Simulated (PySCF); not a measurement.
## Si3GeH11N2F

The system: Si3GeH11N2F, a molecule; neutral, singlet. The structure, one conformer, was relaxed in the gas phase by PBE0-D3(BJ)/def2-SVP. No frequency run checks that it is a minimum.

SMILES: [F][Ge]([SiH3])([NH][SiH3])[NH][SiH3]

```xyz
18

Ge   -0.640    0.157    0.802
Si    1.199    0.781    2.176
N    -1.286    1.441   -0.315
Si   -1.108    1.455   -2.047
N    -0.315   -1.274   -0.276
Si    1.068   -2.331   -0.283
F    -1.978   -0.209    1.876
H     1.554   -0.321    3.117
H     0.781    1.990    2.946
H     2.366    1.119    1.311
H    -1.860    2.166    0.105
H    -1.625    2.770   -2.533
H    -1.876    0.368   -2.736
H     0.324    1.305   -2.448
H    -1.110   -1.539   -0.854
H     1.639   -2.476   -1.656
H     0.765   -3.701    0.234
H     2.087   -1.697    0.608
```
(Å; atoms numbered from 1)

Shieldings: GIAO PBE0/pcSseg-1. Shifts are against computed references at the same level: H TMS (σ 31.27 ppm), Si TMS (σ 352.0 ppm). Core levels by delta-SCF with SCAN, pcX-2 on the ionised atom and pcseg-1 elsewhere, spin-free X2C (2p3/2 is the spin-free 2p value less a third of a first-order spin-orbit splitting); from the vacuum level, for chosen atoms.

(1) Give the shieldings and core levels atom by atom.

(2) By CAM-B3LYP/def2-SVPD (TDDFT singlets, Tamm-Dancoff triplets, ionisation by delta-SCF), where does absorption start, and what does vertical ionisation take?

Answers

(1) 
```tsv
atoms	bonded to	σ (ppm)	δ (ppm)	core level (eV)
Ge1	1 F + 2 N + 1 Si	1262.6	-	-
Si2	1 Ge + 3 H	457.0	-105.0	2p3/2 106.93
N3	1 Ge + 1 Si + 1 H	240.0	-	1s 404.04
Si4	1 N + 3 H	409.2	-57.2	2p3/2 106.98
N5	1 Ge + 1 Si + 1 H	230.6	-	1s 404.19
Si6	1 N + 3 H	404.3	-52.3	-
F7	1 Ge	309.8	-	1s 690.55
H8 H9 H10	1 Si	27.54	3.72	-
H11	1 N	30.96	0.31	-
H12 H13 H14	1 Si	26.60	4.66	-
H15	1 N	30.50	0.76	-
H16 H17 H18	1 Si	26.53	4.74	-
```

Values are those of this one static structure, with the three H of a rotating XH3 group averaged; atoms that internal rotation interchanges would show their mean in an NMR spectrum.

(2) The lowest singlet lies at 6.37 eV (f 0.048), the strongest of the first 6 at 7.37 eV (f 0.101), the lowest triplet at 5.92 eV; vertical ionisation takes 9.43 eV.

Shieldings and excitations lack spin-orbit coupling, which matters at and next to atoms heavier than Zn.

The 3 runs behind this took 10 min in all, one thread each of Intel Xeon Platinum 8375C on a shared host, launched as `OMP_NUM_THREADS=1 python cluster_run.py task.json out`.
